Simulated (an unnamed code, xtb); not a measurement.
One start, two levels: H6O3Si3 (intended: SMILES O1[SiH2]O[SiH2]O[SiH2]1), unrefined distance-geometry conformer 3.

```xyz
12

Si     0.4742    -0.6307     1.4112
O      1.5316    -0.4009     0.0992
Si     0.7457    -0.4218    -1.4131
O     -0.4611     0.7920    -1.5274
Si    -1.2648     1.0566    -0.0516
O     -1.1432    -0.2536     1.0278
H      0.9581     0.2335     2.5123
H      0.5613    -2.0299     1.8733
H      1.7819    -0.1405    -2.4344
H      0.2001    -1.7517    -1.7501
H     -0.7067     2.2430     0.5939
H     -2.6771     1.3042    -0.3413
```
Charge 0, spin multiplicity 1.

With GFN2-xTB (xtb 6.7.1) the first stationary point (minimum) lies 28.1 kcal/mol below the start; the intended bonds are there; point group D3h.

Question: What does B3LYP (VWN5)-D3(BJ)/def2-TZVP, restricted as run in the unnamed code give from the same start?

Answer: The same connectivity: the first stationary point (minimum) lies 18.0 kcal/mol below the start; the intended bonds are there; point group D3h.
Bonds (Å): Si1–O2 1.645, Si1–O6 1.645, Si1–H7 1.475, Si1–H8 1.475, O2–Si3 1.645, Si3–O4 1.645, Si3–H9 1.475, Si3–H10 1.475, O4–Si5 1.645, Si5–O6 1.645, Si5–H11 1.475, Si5–H12 1.475; angles (°): O2–Si1–O6 107.7, O2–Si1–H7 109.4, O2–Si1–H8 109.4, O6–Si1–H7 109.4, O6–Si1–H8 109.4, H7–Si1–H8 111.3, Si1–O2–Si3 132.3, O2–Si3–O4 107.7, O2–Si3–H9 109.4, O2–Si3–H10 109.4, O4–Si3–H9 109.4, O4–Si3–H10 109.4, H9–Si3–H10 111.3, Si3–O4–Si5 132.3 (the first ones only).  Bonds are judged by distance (1.2 times the sum of covalent radii, 1.32 for bridging hydrogen, 1.5 where pieces are held stiffly; atoms across a flat four-ring of two O, N, S or halogen bridges, and doubly bridged s-block atoms, are not joined).
